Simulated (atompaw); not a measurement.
**Cutoff test, Al (Z = 13), PAW (atompaw)**

aluminium, PAW, made with atompaw 4.2.0.5 (PBE, non-relativistic). Core [Ne], reference 3s1.5 3p1.5. Waves: 3s (bound): rc 2.10 bohr; 3s channel at -0.3 Ry: rc 2.10 bohr; 3p (bound): rc 2.10 bohr; 3p channel at 0.55 Ry: rc 2.10 bohr; 3d channel at 0.15 Ry: rc 2.10 bohr; 3d channel at 0.55 Ry: rc 2.10 bohr. Local part: vpsmatchnc scheme with l = 3 at 0 Ry, radius 1.75 bohr. Core correction: smooth core density matched at 1.70 bohr. Augmentation charge: sinc compensation charge, radius 1.70 bohr; PAW radius 2.10 bohr; waves and projectors: custom rrkj gramschmidtortho.

The pseudo-atom Hamiltonian at the reference potential is diagonalised in spherical Bessel functions j_l(qr) that vanish at 20 bohr, with q² up to the cutoff. All-electron valence levels (Ry): 3s -0.5993, 3p -0.2238.

Question: How do the lowest levels (Ry) of each channel move with the cutoff, and are there ghosts?

Answer:

| cutoff (Ry) | s #1 | s #2 | p #1 | p #2 | d #1 | f #1 | Σ f·Δε (mRy) |
| --- | --- | --- | --- | --- | --- | --- | --- |
| 8 | -0.5991 | -0.0276 | -0.2237 | 0.0214 | 0.0423 | 0.1018 | 0.4 |
| 10 | -0.5992 | -0.0276 | -0.2238 | 0.0214 | 0.0423 | 0.1018 | 0.2 |
| 12 | -0.5992 | -0.0276 | -0.2238 | 0.0214 | 0.0422 | 0.1018 | 0.2 |
| 400 | -0.5993 | -0.0276 | -0.2238 | 0.0214 | 0.0422 | 0.1018 | 0.0 |

Result: no extra level below or beside the all-electron valence levels (s, p, d, f tested); 10 mRy is reached at 6 Ry and 1 mRy at 8 Ry.

Cost: the atompaw run behind this took 0.49 s on one thread (processor not recorded).
